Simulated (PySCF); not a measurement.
Isomers of C7H15B and their computed core-level spectra.

Computed, not measured: PySCF, delta-SCF UKS SCAN, pcX-2 on the ionised atom, pcseg-1 elsewhere, spin-free X2C. Geometries: PBE0-D3(BJ)/def2-SVP; isolated species, one conformer each.

Line lists (1s up to Mg, 2p3/2 beyond; areas count atoms within a level, one atom standing for each set equivalent by bonding):
1. B 1s: 195.26 eV; C 1s: 289.74 (area 1), 289.85 (area 1), 290.17 (area 1), 290.26 (area 1), 290.28 (area 1), 290.28 (area 1), 290.33 (area 1) eV
2. B 1s: 195.13 eV; C 1s: 289.58 (area 1), 289.73 (area 1), 289.84 (area 2), 290.32 (area 1), 290.36 (area 1), 290.59 (area 1) eV
3. B 1s: 194.86 eV; C 1s: 289.75 (area 1), 289.98 (area 1), 290.09 (area 3), 290.68 (area 2) eV
4. B 1s: 195.64 eV; C 1s: 290.01 (area 1), 290.27 (area 2), 290.27 (area 2), 290.28 (area 2) eV
5. B 1s: 194.97 eV; C 1s: 289.65 (area 2), 289.79 (area 1), 290.18 (area 1), 290.19 (area 2), 290.36 (area 1) eV

Structures:
A. `BC1CCCCCC1`
B. `CC[C@H]1BCCCC1`
C. `CCB1CCCCC1`
D. `C=C(C)CCB(C)C`
E. `CC(C)(C)BC1CC1`

Problem. Match each list to its structure.

Solution. 
- 1 = B: no other candidate has these counts of sites. B 1s: 195.26 three-coordinate boron; C 1s: 289.74 sp3 carbon bound to boron, 289.85 sp3 carbon bound to boron, 290.17 ring CH2 carbon, 290.26 ring CH2 carbon, 290.28 chain CH2 carbon, 290.28 ring CH2 carbon, 290.33 methyl carbon.
- 2 = D: no other candidate has these counts of sites. B 1s: 195.13 three-coordinate boron; C 1s: 289.58 terminal =CH2 carbon, 289.73 sp3 carbon bound to boron, 289.84 sp3 carbon bound to boron (×2), 290.32 fully substituted alkene carbon, 290.36 allylic carbon, 290.59 allylic carbon.
- 3 = E: no other candidate has these counts of sites. B 1s: 194.86 three-coordinate boron; C 1s: 289.75 sp3 carbon bound to boron, 289.98 sp3 carbon bound to boron, 290.09 methyl carbon (×3), 290.68 three-membered-ring carbon (×2).
- 4 = A: no other candidate has these counts of sites. B 1s: 195.64 three-coordinate boron; C 1s: 290.01 sp3 carbon bound to boron, 290.27 ring CH2 carbon (×2), 290.27 ring CH2 carbon (×2), 290.28 ring CH2 carbon (×2).
- 5 = C: no other candidate has these counts of sites. B 1s: 194.97 three-coordinate boron; C 1s: 289.65 sp3 carbon bound to boron (×2), 289.79 sp3 carbon bound to boron, 290.18 ring CH2 carbon, 290.19 ring CH2 carbon (×2), 290.36 methyl carbon.

3 of these hole states are spin-contaminated (⟨S²⟩ up to 0.97, against 0.75; counted from 0.85) and less certain.

Timing: 5 timed runs behind this (inputs of 23 atoms) took 1.9 to 8.8 min of wall time each (median 3.8 min), on one thread of various Arm Neoverse and Intel Xeon processors. The hosts were shared, so the times are rough.
